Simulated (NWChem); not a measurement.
Species: Al2H2O2Cl4; SMILES of its parts [OH][Al]([Cl])[Cl].[OH][Al]([Cl])[Cl]

```xyz
10

Al     0.0000     1.4142     0.0000
Al     0.0000    -1.4142     0.0000
O      0.0062     0.0000     1.2029
H      0.4729     0.0000     2.0514
Cl     1.8089     2.4883     0.1163
Cl    -1.8089     2.4883    -0.1163
O     -0.0063     0.0000    -1.2029
H     -0.4728     0.0000    -2.0515
Cl     1.8089    -2.4883     0.1163
Cl    -1.8089    -2.4883    -0.1163
```
Atoms are numbered in this order, from 1.

All runs: NWChem. Pople sets run with spherical d functions. Coordinates come from a B3LYP/6-31G* (spherical d) optimisation. Atomic charges in e: unrestrained fits to the electrostatic potential beside Mulliken populations; buried atoms are poorly determined by the fit.

What does the run give for Hartree-Fock/6-31G*? Quantities: ESP Al1; Mulliken Al1; ESP Al2; Mulliken Al2; ESP O3; Mulliken O3; ESP Cl5; Mulliken Cl5; ESP Cl6; Mulliken Cl6; relative RMS misfit of the potential (%).


| Item | Value |
|---|---|
| ESP Al1 | 0.95 |
| Mulliken Al1 | 1.17 |
| ESP Al2 | 0.95 |
| Mulliken Al2 | 1.17 |
| ESP O3 | -0.69 |
| Mulliken O3 | -1.00 |
| ESP Cl5 | -0.36 |
| Mulliken Cl5 | -0.35 |
| ESP Cl6 | -0.36 |
| Mulliken Cl6 | -0.35 |
| relative RMS misfit of the potential (%) | 20 |
